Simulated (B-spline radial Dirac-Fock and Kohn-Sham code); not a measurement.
# Pa⁴⁺: photoemission with 1060 eV photons

System: the Pa⁴⁺ ion, 1s2 2s2 2p6 3s2 3p6 3d10 4s2 4p6 4d10 4f14 5s2 5p6 5d10 5f1 6s2 6p6.

The computed values come from a radial finite-basis atomic code: independent-particle photoionisation in a Dirac-Hartree-Slater potential with a Latter tail, all multipoles, thresholds from Dirac-Fock ΔSCF. The asymmetry parameter β is from the dipole term alone. Kinetic energies are from the vacuum level. Open shells are spread statistically over j, without multiplet splitting.

The last column is dσ/dΩ = σ/(4π) · [1 − (β/2) P₂(cos θ)] at θ = 0° from the beam of unpolarised light.

```
subshell  electrons  binding (eV)  kinetic (eV)  σ (kb)      β  dσ/dΩ (kb/sr)
   4p3/2          4        1058.2          1.75     157  -0.67           16.7
   4d3/2          4         797.8         262.2     209  -0.03           16.8
   4d5/2          6         757.8         302.2     337   0.37           21.9
   4f5/2          6         413.7         646.3     641   0.74           32.1
   4f7/2          8         403.7         656.3       ?      ?              ?
      5s          2         358.4         701.6    16.2   1.58          0.271
   5p1/2          2         293.6         766.4    13.1   1.08          0.479
   5p3/2          4         243.5         816.5    48.8   1.11           1.73
   5d3/2          4         145.2         914.8    49.3   0.83           2.30
   5d5/2          6         137.7         922.3    74.8   1.12           2.63
   5f5/2       0.43         43.16        1016.8    3.56   0.97          0.145
   5f7/2       0.57         42.46        1017.5    4.55   1.00          0.182
      6s          2         90.25         969.8    3.92   1.64         0.0565
   6p1/2          2         68.71         991.3    2.89   1.25         0.0867
   6p3/2          4         59.14        1000.9    9.59   1.22          0.299
```

Task: What are σ and β for 4f7/2?

Result: σ = 827 kb, the largest of all subshells and 34 % of the total, and β = 0.78, which gives dσ/dΩ = 40.3 kb/sr.

Run: 8.7 s of CPU time on 1 thread of Intel(R) Xeon(R) Platinum 8488C (shared host), peak memory 0.49 GiB.
